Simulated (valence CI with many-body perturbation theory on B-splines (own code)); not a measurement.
## Ra17+: E2, M1 decay

Level of theory: valence CI with perturbative core correlation (CI+MBPT): three valence electrons over a frozen Dirac-Fock core [Xe] 4f14, radial functions for each j: 9 s, 9 p, 10 d, 8 f, 5 g, 3 h, 1 i, with the one-electron correlation potential Σ1 (screened to all orders), the two-electron term Σ2, the three-electron term Σ3, Breit, model QED; selected single and double excitations, second order for the rest (own B-spline code, finite nucleus).

No measured levels were compared; by estimate terms of the open shell hold to 2 to 4 % of their energy, and close levels can change places. The list stops below the first excitations out of the core. Only levels of the ground parity were solved; by the run's estimate the other parity begins above the list, which can be wrong where configurations are misplaced.

Lines 1 to 50 of 64 in falling wavelength, among levels below 540310 cm⁻¹, chosen from the decays that carry over 1 % of a level's rate. Wavelengths and rates use the calculated energies, so an error of 3000 cm⁻¹ moves a line at 4521 nm by 140 % and its rate by three times that or more. Electric multipoles are in the length gauge, E1 and E2 with the static RPA response of the core. Weak lines are less certain than strong ones. Lines between different terms over intervals too small for the method are left out, as are lines whose strength nearly cancels. Intervals below about 3000 cm⁻¹, as at the head of this list, are uncertain by tens of per cent. The highest levels of a list are the least certain.

Levels are named by their leading jj configuration (3d3/2^4 stands for four electrons in 3d with j = 3/2), which in mixed levels can hold well under half, so a name can repeat and another be missing. Letters in brackets count levels of one name in rising energy.

```csv
λ vac (nm),Upper,Lower,Type,A (s⁻¹),Branch %
4521,(5d3/2^2 5d5/2) J=9/2,(5d3/2^2 5d5/2) J=7/2,M1,9.09e-02,99.9
1335,(5d3/2^2 5d5/2) J=1/2,(5d3/2^2 5d5/2) J=3/2,M1,9.71e+00,1.2
675.6,(5d3/2^2 5d5/2) J=7/2,(5d3/2^2 5d5/2) J=5/2 [a],M1,5.63e+01,96.7
656.9,(5d3/2 5d5/2^2) J=11/2,(5d3/2 5d5/2^2) J=9/2,M1,1.88e+01,1.3
553.1,(5d3/2 5d5/2^2) J=5/2 [b],(5d3/2 5d5/2^2) J=3/2 [a],M1,4.26e+01,1.8
447.5,(5d3/2 5d5/2^2) J=5/2 [a],(5d3/2 5d5/2^2) J=7/2 [a],M1,4.08e+01,1.2
339.8,(5d5/2^3) J=3/2,(5d3/2 5d5/2^2) J=3/2 [b],M1,1.15e+02,1.5
305.6,(5d3/2^2 5d5/2) J=5/2 [b],(5d3/2^2 5d5/2) J=7/2,M1,3.19e+01,4.6
288.8,(5d3/2 5d5/2^2) J=7/2 [b],(5d3/2 5d5/2^2) J=7/2 [a],M1,8.92e+01,4.6
279.0,(5d3/2 5d5/2^2) J=5/2 [a],(5d3/2^2 5d5/2) J=5/2 [b],M1,4.32e+02,13.0
268.0,(5d3/2^2 5d5/2) J=5/2 [b],(5d3/2^2 5d5/2) J=3/2,M1,2.68e+02,39.1
237.6,(5d3/2 5d5/2^2) J=3/2 [b],(5d3/2 5d5/2^2) J=1/2,M1,3.06e+02,5.7
225.5,(5d5/2^3) J=5/2,(5d3/2 5d5/2^2) J=3/2 [b],M1,3.20e+02,2.9
224.3,(5d5/2^3) J=9/2,(5d3/2 5d5/2^2) J=11/2,M1,2.08e+02,2.9
223.3,(5d3/2 5d5/2^2) J=5/2 [b],(5d3/2^2 5d5/2) J=5/2 [b],M1,8.04e+02,33.8
218.8,(5d3/2^2 5d5/2) J=5/2 [a],(5d3/2^3) J=3/2,M1,2.61e+03,100.0
216.9,(5d3/2 5d5/2^2) J=3/2 [b],(5d3/2 5d5/2^2) J=3/2 [a],M1,5.01e+02,9.4
216.4,(5d3/2 5d5/2^2) J=7/2 [a],(5d3/2^2 5d5/2) J=7/2,M1,1.01e+03,18.2
210.4,(5d3/2^2 5d5/2) J=5/2 [b],(5d3/2^2 5d5/2) J=5/2 [a],M1,6.02e+01,8.8
207.8,(5d3/2 5d5/2^2) J=7/2 [b],(5d3/2^2 5d5/2) J=5/2 [b],M1,1.63e+02,8.5
199.8,(5d3/2 5d5/2^2) J=9/2,(5d3/2^2 5d5/2) J=9/2,M1,1.91e+03,60.6
191.3,(5d3/2 5d5/2^2) J=9/2,(5d3/2^2 5d5/2) J=7/2,M1,1.24e+03,39.2
178.9,(5d3/2^2 5d5/2) J=3/2,(5d3/2^3) J=3/2,M1,2.20e+03,99.4
176.9,(5d3/2 5d5/2^2) J=3/2 [a],(5d3/2^2 5d5/2) J=1/2,M1,7.41e+02,10.0
174.0,(5d5/2^3) J=3/2,(5d3/2 5d5/2^2) J=5/2 [b],M1,2.18e+02,2.9
167.2,(5d5/2^3) J=9/2,(5d3/2 5d5/2^2) J=9/2,M1,2.88e+03,40.0
165.3,(5d3/2^2 5d5/2) J=7/2,(5d3/2^3) J=3/2,E2,1.91e+00,3.3
165.2,(5d3/2 5d5/2^2) J=1/2,(5d3/2^2 5d5/2) J=1/2,M1,4.26e+03,93.6
163.9,(5d3/2 5d5/2^2) J=7/2 [a],(5d3/2^2 5d5/2) J=5/2 [a],M1,4.55e+03,81.8
157.7,(5d3/2^2 5d5/2) J=1/2,(5d3/2^3) J=3/2,M1,8.15e+02,97.5
157.7,(5d3/2^2 5d5/2) J=1/2,(5d3/2^3) J=3/2,E2,1.16e+01,1.4
156.2,(5d3/2 5d5/2^2) J=3/2 [a],(5d3/2^2 5d5/2) J=3/2,M1,4.35e+03,58.5
153.2,(5d3/2 5d5/2^2) J=11/2,(5d3/2^2 5d5/2) J=9/2,M1,1.39e+03,98.5
151.9,(5d5/2^3) J=9/2,(5d3/2 5d5/2^2) J=7/2 [a],M1,4.03e+03,55.9
150.6,(5d5/2^3) J=3/2,(5d3/2 5d5/2^2) J=5/2 [a],M1,2.68e+03,35.5
147.0,(5d3/2 5d5/2^2) J=1/2,(5d3/2^2 5d5/2) J=3/2,M1,2.16e+02,4.8
145.9,(5d3/2 5d5/2^2) J=5/2 [a],(5d3/2^2 5d5/2) J=7/2,M1,1.93e+02,5.8
144.9,(5d5/2^3) J=5/2,(5d3/2 5d5/2^2) J=7/2 [b],M1,1.09e+03,9.7
139.8,(5d5/2^3) J=3/2,(5d3/2 5d5/2^2) J=1/2,M1,1.55e+03,20.5
138.2,(5d5/2^3) J=5/2,(5d3/2 5d5/2^2) J=5/2 [b],M1,1.81e+03,16.2
137.3,(5d3/2 5d5/2^2) J=3/2 [b],(5d3/2^2 5d5/2) J=5/2 [b],M1,2.53e+03,47.2
136.7,(5d3/2 5d5/2^2) J=5/2 [a],(5d3/2^2 5d5/2) J=3/2,M1,2.22e+03,67.0
134.7,(5d3/2 5d5/2^2) J=3/2 [a],(5d3/2^2 5d5/2) J=5/2 [a],M1,2.13e+03,28.7
132.4,(5d5/2^3) J=3/2,(5d3/2 5d5/2^2) J=3/2 [a],M1,2.61e+03,34.5
129.0,(5d3/2 5d5/2^2) J=5/2 [b],(5d3/2^2 5d5/2) J=7/2,M1,1.31e+03,55.2
127.2,(5d3/2 5d5/2^2) J=7/2 [b],(5d3/2^2 5d5/2) J=9/2,M1,7.36e+02,38.1
123.7,(5d3/2 5d5/2^2) J=7/2 [b],(5d3/2^2 5d5/2) J=7/2,M1,7.20e+02,37.2
123.0,(5d5/2^3) J=5/2,(5d3/2 5d5/2^2) J=5/2 [a],M1,2.55e+03,22.8
120.0,(5d3/2 5d5/2^2) J=5/2 [a],(5d3/2^2 5d5/2) J=5/2 [a],M1,3.20e+02,9.6
110.6,(5d5/2^3) J=5/2,(5d3/2 5d5/2^2) J=3/2 [a],M1,3.14e+03,28.1
```

Cost: the run behind this took 92 s on one thread of Arm Neoverse V1. The host was shared, so the time is rough.
